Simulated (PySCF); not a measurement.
**Worked example: chemical shift, span and skew from a shielding tensor**

Ga(H)2(Cl)(NH3) (ClGaH5N), SMILES N.[Cl][GaH2] (of its parts, which are bonded in the computed structure), neutral, multiplicity 1. Atoms are numbered in the order given.

```xyz
8

Ga     0.5871    -0.3784     0.0000
H      1.1777    -0.7787     1.3977
H      1.1777    -0.7787    -1.3977
Cl    -0.3888     1.6149     0.0000
N     -1.2934    -1.3798     0.0000
H     -1.4652    -1.9506    -0.8273
H     -1.4652    -1.9506     0.8273
H     -1.9617    -0.6053     0.0000
```
Charge 0, spin multiplicity 1.

Geometry optimised at PBE0-D3(BJ)/def2-SVP.

GIAO shieldings from B3LYP/pcSseg-1 (PySCF), non-relativistic, no solvent. The symmetric part of the tensor of N5 has the principal values 195.9, 222.8, 245.6 ppm. The same nucleus in NH3 has σ = 265.5 ppm at this level (PySCF, at its B3LYP-D3(BJ)/def2-TZVP geometry). Without spin–orbit terms, shifts of atoms bonded to Cl or Br come out too high.

### Question
Work out the isotropic shielding, the ¹⁵N shift against NH3, the span and the skew.

### Answer

σ(iso) = (σ11 + σ22 + σ33)/3 = 221.4 ppm. δ = σ(ref) − σ(iso) = 265.5 − (221.4) = 44.1 ppm.
Span Ω = σ33 − σ11 = 49.7 ppm. Skew κ = 3(σ(iso) − σ22)/Ω = -0.08. Tumbling in solution averages the tensor to δ; in a static solid the shielding alone would spread this spin-1/2 line over Ω.
